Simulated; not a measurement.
The numbers below are computed, except where a source is named.
Species: Md V. Configuration: [Rn] 5f10 7s1 (not the ground configuration).

Code: a radial shooting solver on a logarithmic mesh with Libxc functionals. Model: scalar-relativistic Kohn-Sham, PBEsol, spin-polarised, spherical densities, finite nucleus; open shells are filled with parallel spins first (spin-orbit coupling, left out, can overturn this in heavy ions); Fermi nuclear charge, rms radius 5.89 fm (estimated from 0.836 A^(1/3) + 0.57 fm).

Energy parts (hartree):
total: -35596.2008
kinetic: 43731.3191
electron-nucleus: -91650.1012
Hartree: 12873.1306
exchange-correlation: -550.5493

Orbitals (lengths in bohr, moments of r in powers of bohr; r(90%) holds 90 % of the orbital's charge):
orbital  occ.  eigenvalue (hartree)  r(90%)       <r^4>      <r^2>
1s up       1             -5373.578  0.0221   1.172e-07  0.0001989
1s down     1             -5373.577  0.0221   1.172e-07  0.0001989
2s up       1             -1044.423  0.0778  0.00001526   0.002932
2s down     1             -1044.421  0.0778  0.00001526   0.002932
2p up       3             -836.1652  0.0779  0.00001547   0.002775
2p down     3             -836.1636  0.0779  0.00001547   0.002775
3s up       1             -272.9067   0.189   0.0005368    0.01884
3s down     1             -272.8818   0.189   0.0005367    0.01884
3p up       3             -216.2975   0.202   0.0006941    0.02106
3p down     3             -216.2710   0.202   0.0006940    0.02106
3d up       5             -174.0584   0.190   0.0005442    0.01770
3d down     5             -174.0371   0.190   0.0005441    0.01770
4s up       1             -74.67452   0.393     0.01036    0.08523
4s down     1             -74.65759   0.393     0.01036    0.08524
4p up       3             -56.25207   0.433     0.01519     0.1024
4p down     3             -56.23724   0.433     0.01518     0.1024
4d up       5             -40.16197   0.457     0.01861     0.1106
4d down     5             -40.14534   0.457     0.01859     0.1106
4f up       7             -23.99696   0.459     0.01866     0.1040
4f down     7             -23.97216   0.459     0.01862     0.1040
5s up       1             -18.88930   0.782      0.1658     0.3451
5s down     1             -18.81590   0.781      0.1650     0.3442
5p up       3             -12.94768   0.895      0.2821     0.4463
5p down     3             -12.85678   0.893      0.2808     0.4451
5d up       5              -7.38692    1.05      0.5255     0.5944
5d down     5              -7.28474    1.05      0.5252     0.5936
6s up       1              -4.24189    1.67       3.442      1.562
6s down     1              -4.15739    1.68       3.500      1.574
6p up       3              -2.74508    2.07       7.972      2.350
6p down     3              -2.67945    2.07       8.082      2.368
5f up       7              -2.26449    1.50       2.236      1.110
5f down     3              -2.16462    1.51       2.323      1.127
7s up       1              -1.38270    3.63       76.57      7.456
7s down     0              -1.32412    3.64       77.53      7.501

The highest occupied level is 7s up at -37.625 eV. The spin density at the nucleus is 781.3 e/bohr^3 (1s 2.4, 2s -3.7, 3s -24.3, 4s 20.8, 5s -75.4, 6s 61.1, 7s 800.4). The electron density at the nucleus is 1.494e+07 e/bohr^3 (large components only).

Cost: the run behind this took 0.28 s of wall time on one thread (processor not recorded).
